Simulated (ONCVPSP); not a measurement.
# Plane-wave convergence, ONCV potential for Si

silicon, optimised norm-conserving Vanderbilt (ONCV), made with ONCVPSP 4.0.1 (Wu-Cohen, scalar-relativistic). Core [Ne], reference 3s2 3p2. Waves: 3s: rc 1.65 bohr, ncon 5, nbas 9, qcut 3.2 1/bohr, 2 projectors, debl 1.8 Ha; 3p: rc 2.30 bohr, ncon 4, nbas 8, qcut 3.2 1/bohr, 1 projector. Local part: polynomial inside 1.55 bohr (lpopt 5, dvloc0 0 Ha). Core correction: polynomial model core, fcfact 0.2.

Q: For each optimised wave give the share of its norm inside rc, the residual kinetic energy above qcut (Ha) and the cutoffs (Ha) for errors of 10, 1, 0.1 and 0.01 mHa per electron.

A:

| wave | norm inside rc | residual KE | 10 mHa | 1 mHa | 0.1 mHa | 0.01 mHa |
| --- | --- | --- | --- | --- | --- | --- |
| 3s | 0.292 | 8.3e-03 | 4.8 | 14.8 | 57.4 | 74.3 |
| s projector 2 | 0.101 | 2.4e-02 | 6.6 | 58.3 | 103.6 | 115.3 |
| 3p | 0.403 | 3.4e-05 | 2.1 | 3.2 | 4.2 | 20.5 |

The occupied waves need 15 Ha and 57 Ha for 1 and 0.1 mHa. The cutoffs count occupied waves only; projector 2 of the s channel, the hardest unoccupied one, needs 58 Ha at the loose tolerance. Note: no bound ghost flagged; GHOST(+) flagged for s at 129.1 eV.

Timing: the ONCVPSP run behind this took 3.1 s (wall time) on one thread (processor not recorded).
